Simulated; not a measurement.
Relaxations of different proposals for one formula. CH9NSi2, drawn as C[SiH2][SiH2]N. Multiplicity 1 throughout.

Atoms are numbered as in this geometry, which each start damages in one way:

```xyz
13

C      1.5923     1.0874    -0.1075
Si     1.0535    -0.6665     0.2333
Si    -1.1652    -0.7214     0.4756
N     -1.9410    -0.1189    -1.0192
H      2.6951     1.1192    -0.2223
H      1.2890     1.7379     0.7384
H      1.1124     1.4466    -1.0409
H      1.4445    -1.5265    -0.8932
H      1.6936    -1.1459     1.4670
H     -1.5523     0.1326     1.6083
H     -1.5959    -2.1040     0.7299
H     -1.6554     0.8802    -1.1248
H     -2.9706    -0.1207    -0.8446
```
Charge 0, spin multiplicity 1.

Level of theory: PBE0/def2-TZVP, restricted.

```
                               start  first stationary point  final structure  point group  ΔE (kcal/mol)
-  ---------------------------------  ----------------------  ---------------  -----------  -------------
A     all coordinates scaled by 0.85                 minimum       same bonds           C1            0.0
B     all coordinates scaled by 1.40                 minimum       same bonds           C1            0.0
C    bond Si2-Si3 stretched by 0.5 A                 minimum       same bonds           C1            0.0
D     all coordinates scaled by 1.20                 minimum       same bonds           C1            0.0
E  positions of C1 and Si3 exchanged                 minimum   NC[SiH2][SiH3]           C1           30.0
F                  H13 moved onto C1                 minimum       same bonds           C1            0.0
```

In F, H13 stays on C1 and H7 passes from C1 to N4, so the bonds are the same apart from this exchange of two hydrogens. ΔE is the electronic energy of the final structure above the lowest one found. Bonds are judged by distance (1.2 times the sum of covalent radii, 1.32 for bridging hydrogen, 1.5 where pieces are held stiffly; atoms across a flat four-ring of two O, N, S or halogen bridges, and doubly bridged s-block atoms, are not joined). A few starts can't show that the lowest structure is among them.
